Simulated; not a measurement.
Isolated molecules relaxed with PBE0-D4/def2-TZVP; ΔE leaves out vibrations. CBS: MP2 limit from def2 TZ/QZ plus the TZ coupled-cluster correction, frozen cores. DFT in def2-TZVPP. B3LYP here is the variant with VWN-RPA as its local correlation; programs differ in this. For Ga outer-core shells are correlated without core-valence functions, which leaves a few kJ/mol of doubt a bond. Scalar relativity is left out up to krypton. Each species was taken in one conformer, which may not be the lowest.

`[ZnH][S][GaH2]` + `B[SiH2]C` → `C[SiH2][BH][ZnH]` + `[SH][GaH2]`  (formal exchange of groups at a Zn–S bond)

**Question.** Is it downhill or uphill in electronic energy at CCSD(T)/CBS, and by how much? (Estimate.)

**Answer.** Computed: Uphill: ΔE = +123.8 kJ/mol.

**Question.** What do these levels give: B3LYP-D4, ωB97X-V, ωB97M-V, B2PLYP, PBE, B3LYP, HF/def2-TZVPP, MP2/def2-TZVPP, SCS-MP2/def2-TZVPP, CCSD(T)/def2-TZVPP, HF/def2-QZVPP, MP2/CBS(def2)? (Estimate.)

**Answer.** Computed: B3LYP-D4 115.2, ωB97X-V 118.3, ωB97M-V 116.9, B2PLYP 120.3, PBE 107.6, B3LYP 114.9, HF/def2-TZVPP 137.0, MP2/def2-TZVPP 125.4, SCS-MP2/def2-TZVPP 124.1, CCSD(T)/def2-TZVPP 117.6, HF/def2-QZVPP 138.3, MP2/CBS(def2) 131.6 kJ/mol.

Largest T1 diagnostic among the species: 0.015.

In def2-TZVPP, CCSD(T) changes the Hartree–Fock value by −19.4 kJ/mol (the triples alone add −0.8 kJ/mol) and MP2 by −11.6 kJ/mol. From PBE to PBE0 (25 % exact exchange), in def2-TZVPP and without D4, ΔE moves by +8.0 kJ/mol.

Wall-clock times of runs on species here (5 to 11 atoms): PBE0-D4/def2-TZVPP single point (4 runs), 1.5 to 4 s each on 2 to 4 threads; B97M-V/def2-TZVPP single point (3 runs), 2.9 to 8 s each on 2 to 4 threads; MP2/def2-QZVPP single point (2 runs), 6.5 to 17 s each on 2 threads; PBE0-D4/def2-TZVP vibrational analysis (3 runs), 30 to 82 s each on 2 to 4 threads. They ran on various Arm Neoverse and Intel Xeon processors (where recorded). Some hosts were shared, and the program was a development build.
